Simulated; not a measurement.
C10HCo3O9⁻ (relaxed from a model of Co3(CO)9(mu3-CH), whose bonding it doesn't keep). Charge -1, multiplicity 2. Geometry PBE-D4/def2-SVP, that of the neutral singlet.

```xyz
23

C    -0.3862    1.1883    0.1855
H    -0.7237    2.2268    0.3485
Co    0.4843    0.3620   -1.2911
C     0.5239    1.8506   -2.2376
O     0.5491    2.8266   -2.8580
C     1.2713   -0.8736   -2.3409
O     1.7792   -1.6503   -3.0283
C     2.1331    0.5730   -0.2642
O     3.2654    0.8335   -0.4092
Co    0.8544    0.1027    1.1363
C    -0.7093   -0.6991    1.9891
O    -1.0688   -1.1046    3.0271
C     1.2252    1.3629    2.3145
O     1.4688    2.1892    3.0865
C     1.8701   -1.3039    1.6240
O     2.5271   -2.1956    1.9509
Co   -1.3411   -0.4576    0.1564
C    -2.8958    0.3142    0.4735
O    -3.9149    0.8203    0.6819
C    -1.2831   -0.3042   -1.7907
O    -1.9433   -0.5057   -2.7365
C    -1.7138   -2.2162    0.0296
O    -1.9718   -3.3393   -0.0472
```

Single mean-field runs in def2-TZVP are fitted with def2-universal-jkfit. At PBE-D4/def2-TZVP the highest occupied level of the charge -1 doublet lies above zero (up to 0.26 eV). By energy differences its removal costs 1.79 eV (vertical, to the charge 0 singlet, at PBE-D4/def2-TZVP); self-interaction error and the lack of diffuse functions both raise the level. At ωB97X-V/def2-TZVP the charge -1 doublet is spin-contaminated (final ⟨S²⟩ up to 0.84, 0.75 for a pure state).

Question: Estimate the α-spin orbital energies around the gap (eV) with PBE-D4/def2-TZVP, PBE0-D4/def2-TZVP, ωB97X-V/def2-TZVP.

Answer: 
| orbital | PBE-D4/def2-TZVP | PBE0-D4/def2-TZVP | ωB97X-V/def2-TZVP |
| --- | --- | --- | --- |
| HOMO−5 | -2.93 | -4.02 | -6.16 |
| HOMO−4 | -2.91 | -4.02 | -6.15 |
| HOMO−3 | -2.66 | -3.83 | -5.87 |
| HOMO−2 | -2.22 | -3.19 | -5.30 |
| HOMO−1 | -2.22 | -3.19 | -5.30 |
| HOMO | 0.26 | -0.45 | -1.98 |
| LUMO | 0.81 | 1.89 | 4.13 |
| LUMO+1 | 0.81 | 1.89 | 4.13 |
| LUMO+2 | 1.40 | 2.31 | 4.61 |
| LUMO+3 | 1.40 | 2.31 | 4.61 |
| LUMO+4 | 1.41 | 2.50 | 4.72 |
| LUMO+5 | 1.57 | 2.61 | 4.94 |
| β HOMO | -2.12 | -3.13 | -5.23 |
| β LUMO | 0.50 | 1.34 | 3.51 |

Wall time of the runs with 23 atoms in the input: PBE-D4/def2-TZVP single point, 8 s; PBE0-D4/def2-TZVP single point, 12 s; wB97X-V/def2-TZVP single point, 22 s. They ran on one NVIDIA H100 GPU, with 2 threads of AMD EPYC 7R13. Launch command: `dft run in.yaml --threads 2 --pin off --events-out ev --progress --plain --max-ram 32768MiB --backend cuda --devices 0, --max-vram 18GiB`. The times give a sense of scale, and aren't a controlled comparison. The hosts and some GPUs were shared, so the times are rough. The program was a development build.
